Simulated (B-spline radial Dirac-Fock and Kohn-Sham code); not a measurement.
# Form factor and incoherent scattering function of Tc¹²⁺

System: technetium as Tc¹²⁺ in the configuration [Ar] 3d10 4s2 4p1.

These are calculated numbers from a radial finite-basis atomic code; the model is Dirac-Fock densities. f₀ is the Fourier transform of the spherical electron density, S the Waller-Hartree incoherent function, and s = sin θ/λ. The electron scattering factor follows from the Mott-Bethe formula f_e = 0.023934 Å⁻¹·(Z − f₀)/s².

```csv
s (Å⁻¹),f₀,S,f_e (Å)
0,31.000,0.000,–
0.04,30.921,0.093,180.687
0.05,30.877,0.145,116.064
0.06,30.823,0.208,80.958
0.07,30.759,0.281,59.789
0.1,30.514,0.562,29.885
0.12,30.306,0.794,21.099
0.16,29.791,1.352,12.350
0.2,29.159,2.001,8.282
0.26,28.035,3.071,5.298
0.33,26.540,4.355,3.618
0.42,24.479,5.936,2.513
0.54,21.744,7.883,1.745
0.69,18.606,10.154,1.226
0.89,15.021,12.927,0.845
1.14,11.462,15.866,0.581
1.46,8.386,18.873,0.389
1.88,6.311,21.778,0.248
2.41,5.096,24.227,0.156
3.09,3.963,26.269,0.098
3.96,2.740,27.866,0.061
5.07,1.798,28.948,0.038
6.51,1.291,29.665,0.024
```

f₀ starts at the number of electrons, 31, and has fallen to half at s ≈ 0.86 Å⁻¹. The sum of ⟨r²⟩ over the electrons is 6.724 bohr². For an ion f_e diverges as s goes to zero, because of the net charge.
